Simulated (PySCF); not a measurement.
# Computed properties of C₂H₅Cl₂Sb, SMILES [Cl][Sb]([Cl])[CH2]C

Sb(Cl)2(Et) (C2H5Cl2Sb), SMILES C[CH2][Sb]([Cl])[Cl]. Geometry: B3LYP-D3(BJ)/def2-SVP. The structure was generated by enumeration; whether it is a known compound was not checked. The def2 effective core potentials stand for the cores of Sb; spin–orbit coupling is left out. Other conformers were not sampled. All values are computed for the isolated molecule unless a solvent is named; none is compared with measurement here.

**Structure.** All 24 harmonic modes at B3LYP-D3(BJ)/def2-SVP (PySCF) are real, so it is a minimum. With heavy atoms numbered as in [Sb:1]([Cl:2])([Cl:3])[CH2:4][CH3:5], the shortest bond between them is C4–C5 at 1.525 Å and the longest Sb1–Cl2 at 2.404 Å.

**Vibrations.** The strongest infrared lines (harmonic, unscaled, degenerate partners summed) lie at 348 cm⁻¹ (56 km/mol, Cl 74 %, Sb 25 %), 356 cm⁻¹ (32 km/mol, Cl 78 %, Sb 21 %), 3022 cm⁻¹ (31 km/mol, H 97 %). The softest mode is at 65 cm⁻¹ and the zero-point energy is 42.0 kcal/mol.

**Electronic structure.** CAM-B3LYP/def2-TZVP (PySCF) places the frontier levels at -8.76 and -0.85 eV, a gap of 7.91 eV, and gives a dipole moment of 3.52 D and a mean polarisability of 89.5 bohr³. PBE/def2-TZVP (PySCF) at the same geometry gives -6.41 and -2.58 eV, so its gap is 4.08 eV narrower. An orbital gap is neither the optical nor the fundamental gap.

**Excitations.** TDDFT-M06-2X/def2-SVPD (PySCF) has S1 at 4.60 eV (269 nm, f = 0.042, weak); the most intense of the 10 singlets computed lies at 6.92 eV (f = 0.21). T1 (TDA) is at 3.72 eV. TDDFT-PBE/def2-SVPD (PySCF) puts S1 at 4.01 eV. No vertical singlet excitation falls in the visible range (under 3.1 eV).
